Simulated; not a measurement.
Values are calculated unless marked as measured or tabulated.
Ho+, configuration [Xe] 4f11 6s1. Code: a radial shooting solver on a logarithmic mesh with Libxc functionals. Model: scalar-relativistic Kohn-Sham, PBE, spin-polarised, spherical densities, finite nucleus; open shells are filled with parallel spins first (spin-orbit coupling, left out, can overturn this in heavy ions); Fermi nuclear charge, rms radius 5.2022 fm.

Unscreened Slater integrals over Kohn-Sham orbitals (hartree). They are taken over the spin-up orbitals.

\begin{tabular}{lr}
integral & value \\ \hline
F0(6s,6s) & 0.24759 \\
F0(6s,4f) & 0.32190 \\
G3(6s,4f) & 0.012026 \\
F0(6s,5p) & 0.30781 \\
G1(6s,5p) & 0.024235 \\
F0(6s,5s) & 0.31289 \\
G0(6s,5s) & 0.012407 \\
F0(4f,4f) & 1.1307 \\
F2(4f,4f) & 0.52175 \\
F4(4f,4f) & 0.32451 \\
F6(4f,4f) & 0.23269 \\
F0(4f,5p) & 0.71283 \\
F2(4f,5p) & 0.24309 \\
G2(4f,5p) & 0.13304 \\
G4(4f,5p) & 0.10044 \\
F0(4f,5s) & 0.81255 \\
G3(4f,5s) & 0.15594 \\
F0(5p,5p) & 0.59575 \\
F2(5p,5p) & 0.31890 \\
F0(5p,5s) & 0.64308 \\
G1(5p,5s) & 0.42564 \\
F0(5s,5s) & 0.70662 \\
\end{tabular}

Derived for the open shells (J is the average intra-shell exchange parameter used in DFT+U). 4f: F4/F2 = 0.622, F6/F2 = 0.446, J = (286 F2 + 195 F4 + 250 F6)/6435 = 0.04206 hartree.

The calculation behind this needed 0.39 s on one thread (processor not recorded).
